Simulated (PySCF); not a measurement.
Molecule: `[Ge@H]([C]#N)([GeH3])[CH2][SiH3]`, C2H9Ge2NSi.

Geometry:
```tsv
atom	x (Å)	y (Å)	z (Å)
N1	0.081	-2.573	2.085
C2	-0.082	-1.948	1.122
Ge3	-0.383	-0.858	-0.449
Ge4	-2.367	0.453	0.018
C5	1.237	0.203	-0.698
Si6	1.654	1.374	0.720
H7	-0.583	-1.856	-1.603
H8	-2.210	1.145	1.380
H9	-3.596	-0.469	0.039
H10	-2.538	1.514	-1.083
H11	2.074	-0.495	-0.863
H12	1.113	0.788	-1.625
H13	1.800	0.616	1.997
H14	2.924	2.105	0.429
H15	0.552	2.374	0.877
```

Geometry PBE0-D3(BJ)/def2-SVP throughout; GIAO in PySCF, gas phase, one conformer, non-relativistic; equivalent atoms averaged; functional PBE0.

Question: How do the absolute shieldings σ depend on the basis set? (a selection of nuclei; ppm; last column core-seconds on 1 thread of an Arm Neoverse V1, shared host)

Answer: 
```csv
basis set,functions,N1,C5,Ge3,Ge4,Si6,H7,H8/H9/H10,H13/H14/H15,H12,core-s
STO-3G,69,23.4,253.5,2187.7,2283.7,578.2,30.09,30.71,30.71,33.20,8.5
pcSseg-0,108,-114.1,208.9,1734.3,1881.0,456.5,27.58,28.93,28.70,33.63,14
6-31G,112,-68.9,209.3,1834.3,1940.8,493.6,27.58,28.81,28.68,32.89,17
6-31G*,142,-60.8,201.8,1680.4,1792.4,457.4,26.96,28.01,27.60,32.15,23
cc-pVDZ,159,-68.5,204.3,1694.7,1808.8,481.0,26.49,27.49,27.22,31.37,28
def2-SVP,169,-71.2,203.4,1647.7,1745.9,479.2,26.62,27.54,27.22,31.57,26
pcSseg-1,202,-108.3,194.4,1501.0,1656.1,419.8,26.52,27.49,27.13,31.40,37
aug-cc-pVDZ,249,-62.5,202.5,1680.6,1809.3,482.2,26.35,27.42,27.18,31.37,54
def2-TZVP,280,-97.1,195.4,1541.3,1683.1,399.5,26.50,27.51,27.12,31.56,61
```

Question: Which nucleus among those listed moves most, in ppm?

Answer: Ge3 (germanium bonded to 2 C, Ge, H): from 1501.0 ppm with pcSseg-1 to 2187.7 ppm with STO-3G. The smallest spread is 2.26 ppm, at H12. Proton shifts span only some 12 ppm, so a few tenths of a ppm matter as much there as several ppm in carbon.

Question: Taking the largest basis, def2-TZVP (280 functions), as the yardstick, rank the others by their worst heavy-atom deviation.

Answer: pcSseg-1 40.3 ppm (202 functions), def2-SVP 106.4 ppm (169 functions), 6-31G* 139.1 ppm (142 functions), aug-cc-pVDZ 139.3 ppm (249 functions), cc-pVDZ 153.4 ppm (159 functions), pcSseg-0 197.8 ppm (108 functions), 6-31G 292.9 ppm (112 functions), STO-3G 646.3 ppm (69 functions).

Relativistic effects, spin–orbit coupling among them, are left out; they matter for Ge and for the light atoms bonded to it.

A small basis that lands close on one nucleus may do so by chance; judge by the trend and by all nuclei.
